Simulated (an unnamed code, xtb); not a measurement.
## Ligand exchange: C2H7AlO + C4H10S → C2H7AlS + C4H10O

Species: C2H7AlO `C[CH2][AlH][OH]`, singlet; C4H10S (isobutyl mercaptan) `CC(C)CS`, singlet; C2H7AlS `C[CH2][AlH][SH]`, singlet; C4H10O (2-methyl-1-propanol) `CC(C)CO`, singlet. The partners trade OH for SH: Al–OH and C–SH bonds give way to Al–SH and C–OH.

Shapes, held fixed at every level: PBE0-D4/def2-TZVP. Flexible molecules stand in one conformer, not always the lowest. Programs: unnamed code, xtb 6.7.1. Electronic energies: no zero-point or thermal term.

Task: Estimate ΔE of this reaction.

Result: The highest level, CCSD(T)/CBS estimate, gives ΔE = +51.4 kJ/mol; the levels span +25.8 to +51.4. The column of differences is taken from that level and isn't an error. No measured value is set beside it here. The CBS estimate extrapolates MP2 from def2-TZVPP and def2-QZVPP and adds CCSD(T) − MP2 in the triple-zeta set, cores frozen. Core time is wall time times threads, on shared x86 and Arm servers, and rough.

| level | kind | ΔE (kJ/mol) | less CCSD(T)/CBS estimate | core time (sum over the molecules) |
| --- | --- | --- | --- | --- |
| GFN1-xTB | semi-empirical | +25.8 | -25.6 | – |
| HF/def2-TZVPP | Hartree–Fock | +42.4 | -9.0 | – |
| PBE-D4/def2-TZVPP | GGA | +41.0 | -10.4 | 37 s |
| r2SCAN-D4/def2-TZVPP | meta-GGA | +44.6 | -6.8 | 59 s |
| PBE0-D4/def2-TZVPP | global hybrid | +40.4 | -11.0 | 43 s |
| CCSD(T)/def2-TZVPP | coupled cluster or CI | +48.7 | -2.7 | 33 min |
| CCSD/def2-TZVPP | coupled cluster or CI | +48.5 | -2.9 | – |
| CCSD(T)/CBS estimate | coupled cluster or CI | +51.4 | 0.0 | 38 min |

Timing: CCSD(T)/def2-TZVPP single point in the unnamed code (4 runs, 11 to 15 atoms), 38 s to 16 min each on 2 to 4 threads. Some hosts were shared, and the unnamed code was a development build.
